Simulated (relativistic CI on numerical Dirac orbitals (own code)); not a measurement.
**Pt XIII: computed level list**

These numbers are calculated, not measured: Dirac-Coulomb-Breit CI, separate exchange-only KLI orbitals for each configuration, model QED (radiative potential, 1s self-energy scaled to tabulated hydrogen-like ionisation energies), unscaled Slater integrals (own radial code, finite nucleus).

CI space (outside the closed core [Kr] 4d10): 4f14.5s2.5p4, 4f14.5s.5p5, 4f13.5s2.5p5, 4f14.5s2.5p3.5d, 4f14.5s.5p4.5d, 4f14.5s2.5p3.5f, 4f13.5s2.5p4.5d, 4f14.5s2.5p3.5g, 4f14.5s2.5p3.6s, 4f14.5s.5p4.5f, 4f14.5s2.5p3.6p, 4f14.5p5.5d, 4f14.5s.5p4.5g, 4f14.5s.5p3.5d2, 4f13.5s2.5p4.6s, 4f14.5s2.5p2.5d.6p, 4f14.5s2.5p2.5d.5f, 4f14.5s2.5p3.6d, 4f14.5p5.6s, 4f14.5s.5p4.6s, 4f14.5p6, 4f13.5p6.5d, 4f14.5s2.5p2.5d2, 4f14.5s2.5p.5d3, 4f14.5s.5p2.5d3, 4f14.5s2.5p.5d2.5f, 4f13.5s2.5p2.5d3. Double excitations out of closed p, d and f shells are left out; levels of such configurations are missing from the list, as are those of other unlisted configurations, and high levels can miss mixing partners. Some configurations lack a partner that the ground configuration has and come out too high, among them 4f13.5s2.5p4.6s, 4f14.5s2.5p3.5g, 4f14.5s2.5p3.6s, 4f14.5s.5p4.5f, 4f14.5s2.5p3.6p.

The lowest level is 4f14.5s2.5p4 3P_2, with 72 % of that term; Hund's rules for 4f14.5s2.5p4 give 3P with J = 2, in agreement.

| No. | Configuration | Term | J | E (cm⁻¹) | % | Next component (%) | jj configuration (%) |
| --- | --- | --- | --- | --- | --- | --- | --- |
| 1 | 4f14.5s2.5p4 | 3P | 2 | 0 | 72 | 26 1D | 5p3/2^2 (98) |
| 2 | 4f14.5s2.5p4 | 1S | 0 | 30021 | 56 | 42 3P | 5p3/2^2 (97) |
| 3 | 4f14.5s2.5p4 | 3P | 1 | 140696 | 98 | 1 4f14.5s.5p4.5d 3P | 5p1/2 5p3/2^3 (98) |
| 4 | 4f14.5s2.5p4 | 1D | 2 | 156650 | 71 | 26 3P | 5p1/2 5p3/2^3 (97) |
| 5 | 4f14.5s2.5p4 | 3P | 0 | 311503 | 56 | 42 1S | 5p3/2^4 (97) |
| 6 | 4f13.5s2.5p5 | 3F | 4 | 326845 | 79 | 12 1G | 4f7/2^7 5p3/2^3 (97) |
| 7 | 4f13.5s2.5p5 | 1F | 3 | 328496 | 54 | 32 3D | 4f7/2^7 5p3/2^3 (98) |
| 8 | 4f13.5s2.5p5 | 3G | 5 | 333788 | 100 |  | 4f7/2^7 5p3/2^3 (100) |
| 9 | 4f13.5s2.5p5 | 1D | 2 | 348073 | 56 | 32 3D | 4f7/2^7 5p3/2^3 (98) |
| 10 | 4f13.5s2.5p5 | 3F | 3 | 351737 | 58 | 19 3G | 4f5/2^5 4f7/2^8 5p3/2^3 (99) |
| 11 | 4f13.5s2.5p5 | 3F | 2 | 359511 | 53 | 44 3D | 4f5/2^5 4f7/2^8 5p3/2^3 (98) |
| 12 | 4f13.5s2.5p5 | 3G | 4 | 367247 | 52 | 48 1G | 4f5/2^5 4f7/2^8 5p3/2^3 (97) |
| 13 | 4f13.5s2.5p5 | 3D | 1 | 370196 | 100 |  | 4f5/2^5 4f7/2^8 5p3/2^3 (100) |
| 14 | 4f14.5s.5p5 | 3P° | 2 | 429660 | 68 | 20 4f14.5s2.5p3.5d 3P° | 5s 5p3/2^3 (68) |
| 15 | 4f14.5s2.5p3.5d | 3P° | 1 | 445845 | 20 | 20 5D° | 5p3/2 5d3/2 (64) |
| 16 | 4f14.5s2.5p3.5d | 3F° | 2 | 455118 | 32 | 30 3D° | 5p3/2 5d3/2 (80) |
| 17 | 4f14.5s2.5p3.5d | 3P° | 0 | 460030 | 47 | 40 5D° | 5p3/2 5d3/2 (93) |
| 18 | 4f14.5s2.5p3.5d | 5D° | 3 | 461477 | 28 | 27 3F° | 5p3/2 5d3/2 (81) |
| 19 | 4f14.5s2.5p3.5d | 3F° | 4 | 480428 | 41 | 38 5D° | 5p3/2 5d5/2 (95) |
| 20 | 4f13.5s2.5p5 | 3D | 3 | 487605 | 61 | 25 3F | 4f7/2^7 5p1/2 5p3/2^4 (99) |
| 21 | 4f13.5s2.5p5 | 1G | 4 | 490317 | 40 | 39 3G | 4f7/2^7 5p1/2 5p3/2^4 (99) |
| 22 | 4f14.5s.5p5 | 3P° | 1 | 495330 | 27 | 25 4f14.5s2.5p3.5d 5D° | 5s 5p3/2^3 (40) |
| 23 | 4f14.5s2.5p3.5d | 3D° | 2 | 505834 | 31 | 29 5D° | 5p3/2 5d5/2 (64) |
| 24 | 4f13.5s2.5p5 | 3G | 3 | 510759 | 76 | 17 1F | 4f5/2^5 4f7/2^8 5p1/2 5p3/2^4 (100) |
| 25 | 4f13.5s2.5p5 | 1D | 2 | 520153 | 40 | 36 3F | 4f5/2^5 4f7/2^8 5p1/2 5p3/2^4 (99) |
| 26 | 4f14.5s2.5p3.5d | 3D° | 3 | 521745 | 22 | 22 3G° | 5p3/2 5d5/2 (69) |
| 27 | 4f14.5s2.5p3.5d | 3D° | 1 | 540123 | 60 | 15 3P° | 5p3/2 5d5/2 (70) |
| 28 | 4f14.5s.5p5 | 3P° | 0 | 565306 | 51 | 32 4f14.5s2.5p3.5d 3P° | 5s 5p1/2 5p3/2^4 (51) |
| 29 | 4f14.5s2.5p3.5d | 3D° | 1 | 576660 | 30 | 26 5D° | 5p1/2 5p3/2^2 5d3/2 (76) |
| 30 | 4f14.5s2.5p3.5d | 3F° | 2 | 581704 | 45 | 28 3D° | 5p1/2 5p3/2^2 5d3/2 (93) |

Energies count from the lowest computed level; ° marks odd parity. Filled j subshells are mostly left out of the jj labels.

The mean weight of the leading LS term, summed over parents, in these 30 levels is 54 %, and that of the leading jj configuration (from the same eigenvectors) 87 %, so jj coupling describes them better and the LS labels are nominal.

At this charge transitions that keep the count of f electrons are usually good to a few per cent. Levels and lines within the n = 5 or 6 shells can be off by up to 10 % or somewhat more, and those that change n by about 2 %, since core polarisation is missing. Levels that differ in their count of f electrons can be misplaced by several ten thousand cm⁻¹, since the correlation energy of f electrons is missing or only estimated; rates across such gaps can be off by orders of magnitude.

LS names give the leading component of a level, which can be under half, so a name can repeat, a term be missing and a line seem to break the LS rules.

The run behind this took 16 s of wall time on one thread of Intel Xeon Platinum 8259CL (Skylake/Cascade Lake). The host was shared with other jobs.
